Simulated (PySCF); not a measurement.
C₆ coefficients of unlike pairs at LC-wPBE

Calculated with PySCF 2.14 from the dipole response of each species, C₆(A,B) = (3/π) ∫ α_A(iu) α_B(iu) du, in atomic units, from isotropic polarisabilities. For ions this is the dispersion term alone; charge-induced terms of lower order in 1/R come first.

| species | configuration | basis | relativity | α (bohr³) | C₆ (like pair) |
| --- | --- | --- | --- | --- | --- |
| At | [Xe] 4f14 5d10 6s2 6p5 (2P) | aug-cc-pwCVTZ-PP with ECP60MDF (8s7p6d4f1g) | core potential | 38.31 | 471.9 |
| Br²⁺ | [Ar] 3d10 4s2 4p3 (4S) | def2-QZVPPD (12s8p5d4f1g) | none | 8.399 | 40.75 |
| Mg⁺ | [Ne] 3s1 (2S) | aug-cc-pCVTZ-DK (8s7p5d3f) | spin-free X2C | 37.79 | 171.7 |
| Zr⁺ | [Kr] 4d2 5s1 (4F) | def2-TZVPPD with the def2 core potential (28 electrons) (6s4p3d2f1g) | core potential | 71.27 | 636.2 |

Question: Estimate C₆ for Zr⁺ with Br²⁺.

Answer: The integral gives 134.3. The combination rule 2 C_A C_B / (C_A α_B/α_A + C_B α_A/α_B) gives 123.2 and the geometric mean 161.0.

No spin-orbit coupling is included.

The other pairs:

| pair | C₆ |
| --- | --- |
| Mg⁺, At | 253.8 |
| Zr⁺, Mg⁺ | 328.4 |
| Br²⁺, At | 134.7 |
| Zr⁺, At | 509.6 |
| Mg⁺, Br²⁺ | 64.69 |
